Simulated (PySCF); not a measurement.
**C₆ coefficients of unlike pairs at r2SCAN0**

Calculated with PySCF 2.14 from the dipole response of each species, C₆(A,B) = (3/π) ∫ α_A(iu) α_B(iu) du, in atomic units, from isotropic polarisabilities. For ions this is the dispersion term alone; charge-induced terms of lower order in 1/R come first.

| species | configuration | basis | relativity | α (bohr³) | C₆ (like pair) |
| --- | --- | --- | --- | --- | --- |
| Ra | [Rn] 7s2 (1S) | aug-cc-pVDZ-X2C (9s8p6d1f) | spin-free X2C | 254.2 | 5290 |
| Ni+ | [Ar] 3d9 (2D) | aug-cc-pVTZ-DK (8s7p5d3f2g) | spin-free X2C | 7.303 | 23.80 |
| Fe(2+) | [Ar] 3d6 (5D) | aug-cc-pwCVTZ (10s9p7d4f3g) | none | 3.539 | 10.36 |
| At- | [Rn] (1S) | aug-cc-pVTZ-PP with one added diffuse shell each of d, f type with ECP60MDF (6s5p5d3f) | core potential | 81.18 | 1313 |

(1) Estimate C₆ for At- with Ra.

No spin-orbit coupling is included.

The other pairs:

```csv
pair,C₆
"At-, Fe(2+)",95.84
"Fe(2+), Ni+",15.41
"At-, Ni+",161.7
"Fe(2+), Ra",145.1
"Ni+, Ra",263.7
```

## Answers

(1) The integral gives 2424. The combination rule 2 C_A C_B / (C_A α_B/α_A + C_B α_A/α_B) gives 2395 and the geometric mean 2635.
